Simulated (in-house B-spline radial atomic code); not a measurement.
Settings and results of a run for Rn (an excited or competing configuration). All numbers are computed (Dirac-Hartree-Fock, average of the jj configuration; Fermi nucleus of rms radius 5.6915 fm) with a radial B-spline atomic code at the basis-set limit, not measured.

In the input, a minus or plus after the letter marks the j = l - 1/2 or j = l + 1/2 subshell.

Command:
```bash
python run_scf.py task.json out
```
Settings (nuclear radius in fm, mass in u):
```
Z                86
configuration    1s2 2s2 2p6 3s2 3p6 3d10 4s2 4p6 4d10 4f14 5s2 5p6 5d10 6s2 6p-2 6p+3 10d+1
hamiltonian      dirac
method           hf
spin_polarised   False
nucleus          fermi
rms_radius       5.6915
atomic_mass      222.01758
speed_of_light   137.035999084
```

Output (hartree, bohr):
```
 radial grid: 93 intervals, B-splines of order 8, outer radius 245.7 bohr

 iter        energy (Eh)    residual
    1      -23600.352014    1.28e+00
    2      -23601.282771    1.29e-01
    3      -23601.518079    2.82e-02
    4      -23601.522718    1.23e-02
    5      -23601.523284    1.82e-03
    6      -23601.523327    7.44e-04
    7      -23601.523335    1.32e-04
    8      -23601.523335    2.37e-05
    9      -23601.523335    2.59e-06
   10      -23601.523335    4.14e-07

 total energy                    -23601.52334
 kinetic                           27945.5182
 electron-nucleus                 -60099.6711
 electron-electron                  8552.6296

 first-order corrections (not in the total)
   Gaunt                            32.8779
   retardation                      -3.4818
   frequency dependence             -0.7166
   self-energy                      25.4737
   Uehling                          -5.7569
   Wichmann-Kroll                    0.2824
   recoil                            0.0342

 orbital      occ     eigenvalue          <r>       <r^2>       <1/r>       r_max    small
 1s1/2      2.000     -3641.4235    0.0150432 0.000315311      109.17    0.009128  1.09e-01
 2s1/2      2.000      -669.1146     0.062499  0.00469415     27.2405     0.05363  2.54e-02
 2p1/2      2.000      -642.6476    0.0510969  0.00328667     27.1497     0.03895  2.54e-02
 2p3/2      4.000      -541.4203    0.0604837  0.00445758     21.0718      0.0471  2.21e-02
 3s1/2      2.000      -167.1469     0.162322   0.0303041     9.97981      0.1509  8.63e-03
 3p1/2      2.000      -155.2122     0.153247   0.0274782     9.87608      0.1404  8.56e-03
 3p3/2      4.000      -132.0477     0.170189   0.0336749     8.28584      0.1566  7.59e-03
 3d3/2      4.000      -112.8844     0.147634   0.0255892     8.16761      0.1213  7.45e-03
 3d5/2      6.000      -108.0762     0.152731   0.0272591     7.82528      0.1257  7.19e-03
 4s1/2      2.000       -41.6295      0.35625    0.143308      4.2414      0.3379  3.01e-03
 4p1/2      2.000       -36.3368      0.35643    0.144591     4.13019      0.3351  2.91e-03
 4p3/2      4.000       -30.4368     0.390065    0.172877     3.60287      0.3667  2.57e-03
 4d3/2      4.000       -21.8651     0.391265     0.17658     3.40824      0.3567  2.36e-03
 4d5/2      6.000       -20.7554     0.401992    0.186157     3.28916      0.3664  2.26e-03
 4f5/2      6.000        -9.5108     0.403298    0.192242     2.97588      0.3196  1.90e-03
 4f7/2      8.000        -9.2449     0.408929    0.197517     2.93096       0.324  1.86e-03
 5s1/2      2.000        -8.7241     0.775839     0.67279     1.78954       0.724  8.43e-04
 5p1/2      2.000        -6.7258     0.817912    0.751667     1.67701      0.7525  7.61e-04
 5p3/2      4.000        -5.4897     0.898095    0.906449     1.48719      0.8228  6.49e-04
 5d3/2      4.000        -2.5053      1.05538      1.2736     1.24426      0.9188  4.74e-04
 5d5/2      6.000        -2.3303      1.08769     1.35222     1.20071      0.9457  4.47e-04
 6s1/2      2.000        -1.3547      1.88307     3.98495    0.689489       1.669  1.60e-04
 6p1/2      2.000        -0.8279      2.16704     5.31148    0.593231       1.874  1.20e-04
 6p3/2      3.000        -0.6677      2.44166      6.7485    0.519264       2.098  9.38e-05
 10d5/2     1.000        -0.0108       66.133     4928.12   0.0229967       73.83  5.46e-07
```

Run time, properties included: 8.4 s on 1 thread of Arm Neoverse V1, with other jobs on the host.

For the Dirac Hamiltonian the kinetic term is c α·p + (β - 1)c².
